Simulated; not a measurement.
Task: Coulomb parameter of the 4d shell of the silver ion Ag2+ in the model configuration [Kr] 4d8 5s1, as a second difference U = [E(n + 1) + E(n - 1) - 2 E(n)] / (1)^2 with all orbitals relaxed. "Bare": the charge of the atom changes with n. "Screened": the 5s shell takes up the change at fixed total charge, which measures U(4d,4d) + U(5s,5s) - 2 U(4d,5s). All-electron calculation, scalar-relativistic Kohn-Sham, r2SCAN, spin-unpolarised, spherical densities, finite nucleus; meta-GGA in the generalised Kohn-Sham scheme; Fermi nuclear charge, rms radius 4.5454 fm. Program: a radial shooting solver on a logarithmic mesh with Libxc functionals. Estimate both.

Result: U(bare) = 14.529 eV, U(screened by 5s) = 2.081 eV, against the Slater integral F0(4d,4d) = 19.508 eV with frozen orbitals.

Cost: 5 timed runs behind this took 0.12 to 0.14 s of wall time each (median 0.13 s), on one thread of Arm Neoverse N1. The hosts were shared with other jobs.
